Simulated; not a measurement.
Valence configurations of the dubnium ion Db+ (all share [Rn]). All-electron calculation, scalar-relativistic Kohn-Sham, r2SCAN, spin-polarised, spherical densities, finite nucleus; open shells are filled with parallel spins first (spin-orbit coupling, left out, can overturn this in heavy ions); meta-GGA in the generalised Kohn-Sham scheme; Fermi nuclear charge, rms radius 5.96 fm (estimated from 0.836 A^(1/3) + 0.57 fm). Program: a radial shooting solver on a logarithmic mesh with Libxc functionals. Energies are relative to 5f14 6d2 7s2; eigenvalues in eV for spin up.

valence               E (eV)  moment (Bohr magnetons)    e(5f)    e(6d)    e(7p)    e(7s)
5f14 6d2 7s2           0.000                        2  -32.933  -11.309        -  -14.058
5f14 6d2 7s1.5 7p0.5   2.866                        3  -33.893  -12.204   -7.441  -14.993
5f14 6d1 7s2 7p1       4.974                        2  -36.633  -13.510   -8.276  -15.846
5f13 6d3 7s2          23.107                        4  -38.977  -12.975        -  -14.901
5f13 6d2 7s2 7p1      29.625                        4  -42.828  -15.371   -8.511  -16.782
5f13 6d1 7s2 7p2      36.866                        4  -46.576  -17.538   -9.894  -18.457
5f13 6d2 7p3          43.513                        6  -46.164  -18.008  -10.372        -
5f12 6d4 7s2          49.515                        6  -45.034  -14.546        -  -15.607
5f12 6d1 7s2 7p3      76.208                        6  -56.688  -21.637  -11.326  -20.936
5f12 6d2 7p4          84.554                        6  -56.407  -22.149  -11.530        -

NIST lists [Rn] 5f14 6d2 7s2 as the ground configuration; this level of theory agrees among the configurations tried. The energies are those of spherical high-spin densities, not of single terms.

Cost: 10 timed runs behind this took 0.32 to 0.39 s of wall time each (median 0.37 s), on one thread (processor not recorded).
